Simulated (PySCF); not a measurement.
How methods differ on the ionisation energy of Rf(74+)

Rf(74+) [Ar] 3d10 4s2 → Rf(75+) [Ar] 3d10 4s1 [4s1/2^1, M_J = 1/2], as a difference of total energies. Computed with PySCF 2.14 in an uncontracted even-tempered set (15 s from 16 bohr⁻², ratio 2.8; 14 p from 21 bohr⁻², ratio 2.8; 8 d from 37 bohr⁻², ratio 2.8; 4 f from 81 bohr⁻², ratio 3), with the two-component X2C-1e Hamiltonian. Correlated levels: [Ne] frozen; the 66 highest virtual spinors dropped. "Screened" scales the spin-orbit matrix elements by Boettger's factors to mimic the two-electron term; Breit and QED terms are absent.

```
                    method  ionisation energy (eV)
           GHF (spin-free)                  6432.9
          GMP2 (spin-free)                  6435.5
 GHF (screened spin-orbit)                  6429.6
GMP2 (screened spin-orbit)                  6432.8
```

How much does correlation contribute at GMP2 (screened spin-orbit)?

6432.8 − (6429.6) = 3.2 eV, measured against GHF (screened spin-orbit).

Breit and QED terms and the two-electron picture change are absent.

For comparison: 6470 ± 90 eV (theoretical estimate listed by NIST; NIST Atomic Spectra Database, ionization energies).
